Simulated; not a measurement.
`[F][Sn][Cl]` + `CC(C)O[SiH](F)Cl` → `CC(C)[O][Sn][F]` + `F[SiH](Cl)Cl`  (redistribution)

Program: an electronic-structure code. Geometries: PBE0-D4/def2-TZVP. ΔE: electronic, gas phase. CCSD(T)/CBS is the MP2 limit (def2-TZVPP, def2-QZVPP) plus CCSD(T) − MP2 in def2-TZVPP, frozen cores. def2 core potentials past Kr. For Sn outer-core shells are correlated without core-valence functions, which leaves a few kJ/mol of doubt a bond. One conformer a species, not always the lowest.

`[F][Sn][Cl]`:

Z-matrix (Å, degrees):
```
Sn
F 1 1.935
Cl 1 2.360 2 96.9
```

`CC(C)O[SiH](F)Cl`:

Z-matrix (Å, degrees):
```
C
C 1 1.513
H 1 1.092 2 111.2
H 1 1.093 2 110.2 3 120.2
H 1 1.092 2 110.2 3 -120.1
C 2 1.511 1 112.9 3 -179.7
O 2 1.433 1 109.6 3 -60.0
H 2 1.097 1 109.5 3 58.5
H 6 1.092 2 110.2 1 59.5
H 6 1.092 2 110.3 1 -60.3
H 6 1.091 2 110.7 1 179.5
Si 7 1.606 2 129.3 1 86.7
F 12 1.589 7 111.7 2 -70.8
Cl 12 2.043 7 111.0 2 47.1
H 12 1.466 7 108.7 2 169.2
```

`CC(C)[O][Sn][F]`:

```xyz
13

C     0.515   -0.975    0.833
C     0.696    0.171   -0.145
C    -0.189    1.356    0.194
O     0.478   -0.259   -1.476
Sn   -1.066   -0.990   -2.428
F    -2.353   -0.977   -0.953
H     0.786   -0.666    1.845
H    -0.528   -1.304    0.842
H     1.151   -1.817    0.552
H     1.744    0.498   -0.108
H    -1.240    1.056    0.195
H    -0.049    2.156   -0.536
H     0.056    1.751    1.184
```

`F[SiH](Cl)Cl`:

Cartesian coordinates in Å:
```
F -0.879 0.942 0.981
Si -0.023 0.102 -0.048
Cl -1.038 -1.593 -0.488
Cl 1.751 -0.350 0.816
H 0.189 0.900 -1.261
```

| species | CCSD/def2-TZVPP energy (Eh) |
| --- | --- |
| `[F][Sn][Cl]` | -773.19753 |
| `CC(C)O[SiH](F)Cl` | -1042.69957 |
| `CC(C)[O][Sn][F]` | -506.87008 |
| `F[SiH](Cl)Cl` | -1308.99566 |

Work out ΔE.

ΔE = (-506.87008) + (-1308.99566) − (-773.19753) − (-1042.69957) = 0.03136 Eh = +19.7 kcal/mol. CCSD(T)/CBS gives +18.5 kcal/mol.

Largest T1 diagnostic among the species: 0.016.

In def2-TZVPP, CCSD(T) changes the Hartree–Fock value by −7.3 kcal/mol (the triples alone add −1.3 kcal/mol) and MP2 changes it by −8.0 kcal/mol. The D4 term adds −0.9 kcal/mol with B3LYP and −0.4 kcal/mol with PBE0; it sums over pairs of atoms, weighted by their polarisabilities, and B3LYP, whose exchange is more repulsive, gets the larger term. From PBE to PBE0 (25 % exact exchange), in def2-TZVPP and without D4, ΔE moves by +2.0 kcal/mol.

B3LYP here is the variant with VWN-RPA as its local correlation; programs differ in this.

Wall times of runs on species here (3 to 15 atoms): PBE0-D4/def2-TZVPP single point (4 runs), 1.4 to 8 s each on 2 threads, plus one NVIDIA H100 GPU for 2 of the runs; MP2/def2-QZVPP single point (4 runs), 4.9 to 13 s each on 2 threads, plus one NVIDIA H100 GPU for 2 of the runs; CCSD(T)/def2-TZVPP single point (4 runs), 7 to 21 s each on 2 threads, plus one NVIDIA H100 GPU for 2 of the runs; PBE0-D4/def2-TZVP relaxation (4 runs), 10 s to 2.4 min each on 2 threads, plus one NVIDIA H100 GPU for 2 of the runs; PBE0-D4/def2-TZVP vibrational analysis (2 runs), 23 to 53 s each on 2 threads. The processor was AMD EPYC 7R13 (where recorded). Some hosts and some GPUs were shared, and the program was a development build.
